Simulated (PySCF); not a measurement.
# Levels of Hs⁹⁵⁺ from EOM-EA-GCCSD

Reference: closed-shell Hs⁹⁶⁺, [Ne] 3s2; one electron is added. Calculated with PySCF 2.14, two-component X2C-1e with screened spin-orbit coupling, an uncontracted even-tempered set (16 s from 17 bohr⁻², ratio 2.6; 15 p from 22 bohr⁻², ratio 2.6; 6 d from 22 bohr⁻², ratio 2.8; 4 f from 290 bohr⁻², ratio 2.8); frozen 1s2; the 48 highest virtual spinors dropped; of the others 54 kept and the rest restored at second order. No Breit or QED terms. Binding energies in eV.

```csv
level,Koopmans,second order,EOM-CCSD
3p1/2,17732.8,17733.6,17732.4
3p3/2,15249.3,15252.0,15252.2
3d5/2,14417.7,14416.1,14417.7
```

Electric-dipole lines between these computed levels:

| lower | upper | ΔE (eV) | vacuum wavelength (nm) |
| --- | --- | --- | --- |
| 3p3/2 | 3d5/2 | 834.57 | 1.486 |

For comparison, the ionisation energy of Hs⁹⁵⁺ is 17700 ± 400 eV (theoretical estimate listed by NIST; NIST Atomic Spectra Database, ionization energies).

Only part of the computed levels is shown.
